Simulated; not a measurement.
All-electron atom: neutral californium in [Rn] 5f10 7s2. Calculated with a radial shooting solver on a logarithmic mesh with Libxc functionals: scalar-relativistic Kohn-Sham, RPBE, spin-polarised, spherical densities, finite nucleus; open shells are filled with parallel spins first (spin-orbit coupling, left out, can overturn this in heavy ions); Fermi nuclear charge, rms radius 5.84 fm (estimated from 0.836 A^(1/3) + 0.57 fm).

Unscreened Slater integrals over Kohn-Sham orbitals (cm^-1). They are taken over the spin-up orbitals. Empty in this configuration: 7p.

integral    value
F0(7s,7s)   50343
F0(7s,5f)   64579
G3(7s,5f)  3262.8
F0(7s,6p)   62943
G1(7s,6p)  5712.0
F0(7s,7p)   36533
G1(7s,7p)   17360
F0(5f,5f)  170490
F2(5f,5f)   83243
F4(5f,5f)   53957
F6(5f,5f)   39485
F0(5f,6p)  135300
F2(5f,6p)   59099
G2(5f,6p)   39306
G4(5f,6p)   28728
F0(5f,7p)   40315
F2(5f,7p)  4229.2
G2(5f,7p)  970.28
G4(5f,7p)  841.77
F0(6p,6p)  119980
F2(6p,6p)   65268
F0(6p,7p)   39824
F2(6p,7p)  6229.8
G0(6p,7p)  914.08
G2(6p,7p)  1216.6
F0(7p,7p)   30603
F2(7p,7p)   16068

Derived for the open shells (J is the average intra-shell exchange parameter used in DFT+U). 5f: F4/F2 = 0.648, F6/F2 = 0.474, J = (286 F2 + 195 F4 + 250 F6)/6435 = 6869 cm^-1.

Run time: the run behind this took 0.48 s of wall time on one thread (processor not recorded).
